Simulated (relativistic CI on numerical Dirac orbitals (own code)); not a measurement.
# Line list: Forbidden lines, Ra LXXXIII

Method of calculation: Dirac-Coulomb-Breit CI, KLI orbitals optimised for each configuration, a model potential for QED, unscaled Slater integrals (own radial code, finite nucleus).

Configurations in the expansion (outside the closed core 1s2): 2s²2p², 2s2p³, 2p⁴, 2s²2p3s, 2p³3s, 2s²2p3p, 2p³3p, 2s²2p3d, 2p³3d, 2s2p²3s, 2s2p²3p, 2s2p²3d, 2s²2p4s, 2s²2p4p, 2s²2p4d, 2s²2p4f. Levels of other configurations are missing.

| λ vac (Å) | Lower | Upper | Type | A (s⁻¹) | E lower (eV) | E upper (eV) |
| --- | --- | --- | --- | --- | --- | --- |
| 0.5664 | 2s²2p² ³P0 [1] | 2s²2p4f ³F2 [144] | E2 | 1.76e+13 | 0.0 | 21890.0 |
| 0.6621 | 2s²2p² ³P1 [2] | 2s²2p4f ³D3 [146] | E2 | 1.54e+13 | 3209.8 | 21935.9 |
| 0.6627 | 2s²2p² ¹D2 [3] | 2s²2p4f ³G4 [145] | E2 | 1.80e+13 | 3227.2 | 21935.7 |
| 0.6991 | 2s²2p² ³P1 [2] | 2s2p²3d ³D3 [115] | E2 | 2.26e+13 | 3209.8 | 20945.7 |
| 0.6995 | 2s²2p² ¹D2 [3] | 2s2p²3d ³F4 [116] | E2 | 2.36e+13 | 3227.2 | 20952.5 |
| 0.6999 | 2s2p³ ³P°2 [4] | 2p³3d ³F°4 [132] | E2 | 3.35e+13 | 3619.4 | 21334.1 |
| 0.7058 | 2s²2p² ¹D2 [3] | 2s2p²3d ⁵D4 [105] | E2 | 1.64e+12 | 3227.2 | 20793.5 |
| 0.7082 | 2s2p³ ³P°2 [4] | 2p³3d ³P°0 [128] | E2 | 3.29e+13 | 3619.4 | 21125.5 |
| 0.7086 | 2s2p³ ³P°2 [4] | 2p³3d ³D°1 [127] | E2 | 3.00e+13 | 3619.4 | 21117.7 |
| 0.7088 | 2s2p³ ³P°2 [4] | 2p³3d ³F°3 [126] | E2 | 1.52e+13 | 3619.4 | 21111.8 |
| 0.7091 | 2s²2p² ¹D2 [3] | 2s2p²3d ³G3 [100] | E2 | 1.01e+13 | 3227.2 | 20712.7 |
| 0.7092 | 2s2p³ ³P°2 [4] | 2p³3d ³D°2 [125] | E2 | 2.19e+13 | 3619.4 | 21102.5 |
| 0.7126 | 2s²2p² ³P0 [1] | 2s2p²3d ³D2 [38] | E2 | 2.31e+13 | 0.0 | 17397.8 |
| 0.7129 | 2s²2p² ¹D2 [3] | 2s2p²3d ³G4 [89] | E2 | 2.19e+13 | 3227.2 | 20617.6 |
| 0.7134 | 2s2p³ ¹P°1 [5] | 2p³3d ³F°3 [126] | E2 | 1.75e+13 | 3732.3 | 21111.8 |
| 0.7138 | 2s2p³ ¹P°1 [5] | 2p³3d ³D°2 [125] | E2 | 1.10e+13 | 3732.3 | 21102.5 |
| 0.7290 | 2s²2p² ¹D2 [3] | 2s²2p3p ³P2 [67] | E2 | 3.84e+12 | 3227.2 | 20235.0 |
| 0.7300 | 2s²2p² ³P1 [2] | 2s²2p3p ³D3 [65] | E2 | 3.26e+12 | 3209.8 | 20194.9 |
| 0.7304 | 2s2p³ ⁵S°2 [8] | 2s2p²3p ⁵D°4 [171] | E2 | 3.68e+12 | 6795.8 | 23771.4 |
| 0.7307 | 2s²2p² ¹D2 [3] | 2s²2p3p ¹P1 [66] | E2 | 4.78e+12 | 3227.2 | 20196.0 |
| 0.7307 | 2s²2p² ¹D2 [3] | 2s²2p3p ³D3 [65] | E2 | 2.21e+12 | 3227.2 | 20194.9 |
| 0.7324 | 2s²2p² ³P0 [1] | 2s²2p3p ³D2 [29] | E2 | 4.38e+12 | 0.0 | 16929.1 |
| 0.7330 | 2s2p³ ³P°2 [4] | 2s²2p3d ³F°4 [79] | E2 | 2.35e+12 | 3619.4 | 20532.9 |
| 0.7343 | 2s2p³ ³P°2 [4] | 2s2p²3p ³F°4 [76] | E2 | 2.47e+12 | 3619.4 | 20504.4 |
| 0.9039 | 2s²2p² ³P2 [6] | 2s²2p3p ³D3 [65] | E2 | 3.36e+12 | 6479.0 | 20194.9 |
| 0.9049 | 2s²2p² ¹D2 [3] | 2s²2p3p ³D2 [29] | E2 | 2.96e+12 | 3227.2 | 16929.1 |
| 0.9067 | 2s2p³ ⁵S°2 [8] | 2s2p²3p ⁵D°3 [73] | E2 | 2.72e+12 | 6795.8 | 20469.4 |
| 0.9698 | 2s²2p² ³P2 [6] | 2s²2p3p ³D2 [44] | E2 | 5.78e+12 | 6479.0 | 19263.3 |
| 0.9731 | 2s²2p² ³P1 [2] | 2s²2p3p ³D1 [23] | E2 | 4.13e+12 | 3209.8 | 15950.5 |
| 0.9745 | 2s²2p² ¹D2 [3] | 2s²2p3p ³D1 [23] | E2 | 4.14e+12 | 3227.2 | 15950.5 |

Terms are leading LS components. Brackets give the number of a level in order of energy, since labels repeat. The list gives strong lines, with weight on those to low levels, among the lowest 200 of 274 levels, so that lines to higher ones, which can be the strongest, are missing. Levels whose partners in the same complex of configurations lie outside the list can be far off, and so can their lines. Rates are taken at the computed energies, electric ones in the length gauge.

At this charge energies of transitions that change n are usually good to better than 1 %, and those within a shell (Δn = 0) to a few per cent.

LS names give the leading component of a level, which can be under half, so a name can repeat, a term be missing and a line seem to break the LS rules.

Cost: the run behind this took 1.1 s of wall time on one thread (processor not recorded).
